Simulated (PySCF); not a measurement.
Identify the unknown among the candidates.

All candidates are C2H11NSi4.

| technique | computed result |
| --- | --- |
| 1H NMR | chemical shifts (computed TMS as zero) by class: 4.24 (1 H), 4.18 (3 H), 3.72 (3 H), 3.71 (3 H), 1.22 (1 H) ppm [GIAO PBE0/pcSseg-1] |
| 13C NMR | chemical shifts (computed TMS as zero) by class: 125.2 (1 C), -9.5 (1 C) ppm [GIAO PBE0/pcSseg-1] |
| UV, strongest line | among the 8 lowest singlet transitions: S3 at 6.68 eV (186 nm, f = 0.137) [TDDFT PBE0/def2-SVPD] |
| Rotational structure | rotational constants A, B, C: 1.247, 0.811, 0.689 GHz [GFN2-xTB] |
| Triplet | lowest triplet excitation (Tamm–Dancoff): 5.51 eV [TDA PBE0/def2-SVPD] |
| Polarisability | 141.0 au [PBE0/def2-SVPD] |

Electronic properties: PySCF, gas phase, density fitting. Levels stand in brackets. One conformer (not necessarily the lowest) at the GFN2-xTB geometry, without solvent, vibrations or thermal averaging. NMR classes are plain means over equivalent atoms (diastereotopic ones count apart unless rotation or inversion swaps them), as if these changed places fast.

Question: Which candidate is it?
A. `N#CC[Si@@H]([SiH3])[SiH2][SiH3]`
B. `N#C[C@H]([SiH3])[SiH]([SiH3])[SiH3]`
C. `N#C[SiH2][SiH2]C[SiH2][SiH3]`
D. `C=N[Si@H]1C[SiH2][SiH2][SiH2]1`

Answer: B. It is `N#C[C@H]([SiH3])[SiH]([SiH3])[SiH3]`. Numbering: `[N:1]#[C:2][C@H:3]([SiH3:4])[SiH:5]([SiH3:6])[SiH3:7]`. Its formula, C2H11NSi4, gives 2 degrees of unsaturation: 0 rings and 2 π bonds in the structure found. 2 carbons fall into 2 classes; from least to most shielded: nitrile carbon [C2] (125.2 ppm), sp3 carbon bound to silicon [C3] (-9.5 ppm). Hydrogen classes from least to most shielded: 1 H on an SiH silicon, Si5 (4.24 ppm), 3 H on an SiH3 silicon, Si4 (4.18 ppm), 3 H on an SiH3 silicon, Si7 (3.72 ppm), 3 H on an SiH3 silicon, Si6 (3.71 ppm), 1 H on an sp3 carbon bound to silicon, C3 (1.22 ppm). The optimised geometry has point group C1 and is an asymmetric top.

The others, at the same levels:
- `N#CC[Si@@H]([SiH3])[SiH2][SiH3]` fails: its computed 13C shifts are 123.8 (1 C), -1.9 (1 C) ppm, 1H shifts are 4.32 (1 H), 3.74 (3 H), 3.59 (3 H), 3.39 (1 H), 3.38 (1 H), 1.64 (1 H), 1.36 (1 H) ppm and rotational constant A is 1.599 GHz (against 1.247 GHz).
- `N#C[SiH2][SiH2]C[SiH2][SiH3]` fails: its computed 13C shifts are 122.4 (1 C), -13.7 (1 C) ppm, 1H shifts are 4.28 (2 H), 4.24 (2 H), 4.12 (2 H), 3.52 (3 H), 0.11 (2 H) ppm and rotational constant A is 1.697 GHz (against 1.247 GHz).
- `C=N[Si@H]1C[SiH2][SiH2][SiH2]1` fails: its computed 13C shifts are 170.5 (1 C), -2.1 (1 C) ppm, 1H shifts are 8.70 (1 H), 8.54 (1 H), 5.52 (1 H), 4.44 (1 H), 4.06 (1 H), 3.61 (1 H), 3.45 (1 H), 3.39 (1 H), 3.33 (1 H), 0.76 (1 H), 0.32 (1 H) ppm and rotational constant A is 1.898 GHz (against 1.247 GHz).

Each candidate is one conformer, not necessarily the lowest. Dipoles, sizes and rotational constants follow the conformer. The torsions of the flexible species, by atom-mapped SMILES:
- `[N:1]#[C:2][C@H:3]([SiH3:4])[SiH:5]([SiH3:6])[SiH3:7]`: C2–C3–Si5–Si6 -70°
- `[N:1]#[C:2][CH2:3][Si@@H:4]([SiH3:5])[SiH2:6][SiH3:7]`: C2–C3–Si4–Si5 53°, C3–Si4–Si6–Si7 45°
- `[N:1]#[C:2][SiH2:3][SiH2:4][CH2:5][SiH2:6][SiH3:7]`: C2–Si3–Si4–C5 25°, Si3–Si4–C5–Si6 62°, Si4–C5–Si6–Si7 176°

The conformers of `C=N[Si@H]1C[SiH2][SiH2][SiH2]1` aren't listed.

Cost: 8 timed runs behind this (inputs of 18 atoms) took 39 s to 2.7 min of wall time each (median 1.7 min), on one thread of various Arm Neoverse and Intel Xeon processors. For example: PBE0/pcSseg-1 NMR shielding (4 runs), 39 s to 1.8 min each; TDDFT PBE0/def2-SVPD, 1.7 min. This isn't a like-for-like benchmark. The hosts were shared, so the times are rough.
